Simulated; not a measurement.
# Loss of H2: C2H6FSi → C2H4FSi + H2

Species: C2H6FSi `[CH2]C[SiH2]F`, doublet; C2H4FSi `[H]/[C]=C/[SiH2]F`, doublet; H2 (hydrogen), singlet. This is a balance of energies; it says nothing on the path, which may need atoms to shift.

Shapes, held fixed at every level: PBE0-D4/def2-TZVP. Flexible molecules stand in one conformer, not always the lowest. Programs: an electronic-structure code. The zero-point and thermal change to 298 K, harmonic and unscaled (PBE0-D4/def2-TZVP), is -26.0 kJ/mol.

```
                level                    kind  ΔH(298 K) (kJ/mol) core time (sum over the molecules)
          HF/def2-SVP            Hartree–Fock              +169.0                                  –
        HF/def2-TZVPP            Hartree–Fock              +157.5                                  –
  B3LYP-D4/def2-TZVPP           global hybrid              +170.2                               38 s
  BHLYP-D4/def2-TZVPP           global hybrid              +183.9                               38 s
r2SCAN0-D4/def2-TZVPP           global hybrid              +192.7                               55 s
   wB97M-V/def2-TZVPP  range-separated hybrid              +180.2                            1.7 min
    B2PLYP/def2-TZVPP           double hybrid              +170.6                               50 s
```

B2PLYP/def2-TZVPP gives ΔH(298 K) = +170.6 kJ/mol; the levels span +157.5 to +192.7. The median of the levels is +170.6. No measured value is set beside it here. Spin contamination: C2H4FSi (⟨S²⟩ up to 0.92). Open shells run unrestricted. Core time is wall time times threads, on shared x86 and Arm servers, and rough.

Timing: 24 timed runs behind this (inputs of 2 to 10 atoms) took 0.1 s to 7 min of wall time each (median 4.2 s), on 2 to 4 threads of Arm Neoverse N1 or Intel Xeon Platinum 8581C (where recorded). Among them: B3LYP-D4/def2-TZVPP single point (3 runs), 0.1 to 7 s each; PBE0-D4/def2-TZVP vibrational analysis (3 runs), 0.15 s to 2.8 min each. This isn't a like-for-like benchmark. Some hosts were shared, and the program was a development build.
